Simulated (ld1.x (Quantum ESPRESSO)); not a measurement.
## Scattering properties, ultrasoft potential for uranium

uranium, ultrasoft, made with ld1.x (Quantum ESPRESSO) 7.5 (LDA (PZ), non-relativistic). Core [Xe] 4f14 5d10, reference 5f3 6s2 6p6 6d0 7s0 7p0 (charge +3). Waves: 6s (bound): rcut 2.05, rcutus 2.40 bohr; 7s (bound, empty): rcut 2.05, rcutus 2.40 bohr; 6p (bound): rcut 2.35, rcutus 2.85 bohr; 7p (bound, empty): rcut 2.35, rcutus 2.85 bohr; 6d (bound, empty): rcut 1.15, rcutus 1.20 bohr; 6d channel at 2.05 Ry: rcut 1.15, rcutus 1.20 bohr; 5f (bound): rcut 1.15, rcutus 1.35 bohr; 5f channel at -0.95 Ry: rcut 1.15, rcutus 1.35 bohr. Local part: all-electron potential smoothed inside 2.45 bohr (lloc = -1). Core correction: Bessel-smoothed model core inside 0.75 bohr. Augmentation charge: built from norm-conserving waves at rcut, not smoothed further.

The phase is arctan(r·u′/u) with u = r·R(r), unwrapped; energies in Ry, scanned from -6 to 5 Ry. A pole is an energy at which the radial function vanishes at the test radius. The pseudo phase is shifted by a multiple of π to meet the all-electron one at the reference energy, and phase errors are pseudo minus all-electron; the curves can meet again beyond the range given. Levels narrower than the energy grid can be missing from the lists of poles.

```
channel  radius (bohr)  reference energy (Ry)  poles, all-electron       poles, pseudo  unbroken range about the reference energy with phases within 0.05 rad  phase error 1 Ry above the reference energy (rad)
      s           3.11                  -1.42          -4.14, 1.54  -4.13, -0.16, 3.64                                       not even at the reference energy                                             +0.178
      p           3.11                  -1.13          -3.00, 2.57        -2.99, -1.21                                       not even at the reference energy                                             +1.526
      d           3.11                  -1.73          -1.02, 4.69  -3.85, -1.01, 3.87                                                            -3.8 to 0.9                                             +0.004
      f           3.11                  -2.35          -2.29, 1.77         -2.29, 1.79                                                              below 4.0                                             +0.000
```

An occupied level of the Bessel-basis test differs from the generator's by 0.52 Ry, so cutoffs and ghosts were not judged.

Phases in the p channel:

```csv
E (Ry),all-electron,pseudo
-6.00,1.399,4.542
-5.48,1.383,4.527
-4.96,1.360,4.505
-4.44,1.321,4.468
-3.92,1.226,4.378
-3.40,-0.092,3.090
-2.88,-1.626,1.523
-2.36,-1.748,1.412
-1.84,-1.835,1.340
-1.32,-1.960,1.062
-0.80,-2.252,-1.893
-0.28,-3.248,-2.051
0.24,-4.199,-2.364
0.76,-4.473,-3.111
1.28,-4.587,-3.928
1.80,-4.651,-4.278
2.32,-4.694,-4.433
2.84,-4.730,-4.517
3.36,-4.762,-4.570
3.88,-4.795,-4.607
4.40,-4.836,-4.634
4.92,-4.894,-4.655
```

The run behind this needed 1.9 s on one thread (processor not recorded).
